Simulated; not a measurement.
Two isomers of C3H9BO: A = `BC(C)CO`, B = `CB(C)CO`.

Program: an electronic-structure code. Geometries: PBE0-D4/def2-TZVP. ΔE: electronic, gas phase. CBS: MP2 limit from def2 TZ/QZ plus the TZ coupled-cluster correction, frozen cores. DFT in def2-TZVPP. B3LYP here is the variant with VWN-RPA as its local correlation; programs differ in this. One conformer a species, not always the lowest. Close contacts that the SMILES don't draw, and that count in the energies: O···B 1.76 Å in `BC(C)CO`.

A:

Z-matrix (Å, degrees):
```
B
O 1 1.757
C 1 1.622 2 84.8
H 1 1.204 2 103.5 3 -116.1
H 1 1.205 2 106.1 3 120.7
C 2 1.478 1 84.5 3 12.5
H 2 0.962 1 107.3 3 -96.1
C 3 1.516 1 119.1 2 -130.6
H 3 1.095 1 112.3 2 98.9
H 6 1.091 2 105.0 1 103.5
H 6 1.093 2 109.7 1 -139.1
H 8 1.094 3 110.7 1 48.1
H 8 1.095 3 112.8 1 169.3
H 8 1.093 3 110.7 1 -70.6
```

B:

```xyz
14

C     1.165   -0.988    0.025
B     0.108    0.170    0.018
C     0.544    1.672   -0.053
C    -1.422   -0.164    0.061
O    -1.829   -1.514    0.203
H     1.062   -1.585   -0.893
H     2.204   -0.657    0.077
H     0.980   -1.687    0.849
H    -0.275    2.390   -0.135
H     1.239    1.837   -0.884
H     1.118    1.915    0.850
H    -1.879    0.285   -0.841
H    -1.871    0.401    0.890
H    -1.144   -2.075   -0.167
```

Problem. Which isomer does CCSD(T)/CBS put lower? Give the gap. (Estimate.)

Solution. Computed: B, by 21.3 kcal/mol.

Problem. Give E(B) − E(A) in kcal/mol with ωB97M-V, B2PLYP, B3LYP-D4, MP2/def2-TZVPP, CCSD/def2-TZVPP, HF/def2-TZVPP, r2SCAN-D4. (Estimate.)

Solution. The program gave: ωB97M-V -21.5, B2PLYP -22.6, B3LYP-D4 -23.7, MP2/def2-TZVPP -19.4, CCSD/def2-TZVPP -20.9, HF/def2-TZVPP -25.7, r2SCAN-D4 -23.4. None reverses the order clearly.

Largest T1 diagnostic: 0.010.

In def2-TZVPP, CCSD(T) changes the Hartree–Fock value by +5.8 kcal/mol (the triples alone add +1.0 kcal/mol) and MP2 changes it by +6.3 kcal/mol.

Wall times of runs on species here (14 atoms): PBE0-D4/def2-TZVPP single point (2 runs), 3.3 to 4.8 s each; B3LYP-D4/def2-TZVPP single point (2 runs), 5.5 to 8 s each; r2SCAN-D4/def2-TZVPP single point (2 runs), 5.5 to 8 s each; wB97M-V/def2-TZVPP single point (2 runs), 13 to 20 s each; PBE0-D4/def2-TZVP relaxation (2 runs), 29 s to 1.7 min each; CCSD(T)/def2-TZVPP single point (2 runs), 4.2 to 6.5 min each. They ran on 4 threads of Arm Neoverse N1 or Arm Neoverse V2. The hosts were shared, so the times are rough. The program was a development build.
